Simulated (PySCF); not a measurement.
A homologous series of growing length: silicon-germanium chain methyl/methyl. All species are isolated molecules in the gas phase. One relaxed conformer stands for each flexible species; it need not be the lowest. Strings in code marks are SMILES.

The four lowest singlet excitations (Tamm–Dancoff). Level of theory: PBE-D3(BJ)/def2-TZVP // B3LYP-D3(BJ)/def2-SVP run with PySCF. Excitations are Tamm–Dancoff values on a coarser integration grid. The basis has no diffuse functions, so Rydberg states are missing or too high.

| state | energy (eV) | wavelength (nm) | oscillator strength |
|---|---|---|---|
| S1 | 5.14 | 241 | 1.624 |
| S2 | 5.45 | 228 | 0.055 |
| S3 | 5.58 | 222 | 0.101 |
| S4 | 5.63 | 220 | 0.001 |

Identify which member gives these states.
A. `C[SiH2][GeH2][CH3]` (C–Si–Ge–C torsion 179°)
B. `C[SiH2][GeH2][SiH2][GeH2][SiH2][GeH2][CH3]`
C. `C[SiH2][GeH2][SiH2][GeH2][CH3]`
D. `C[SiH2][GeH2][SiH2][GeH2][SiH2][GeH2][SiH2][GeH2][CH3]`

B, `C[SiH2][GeH2][SiH2][GeH2][SiH2][GeH2][CH3]`
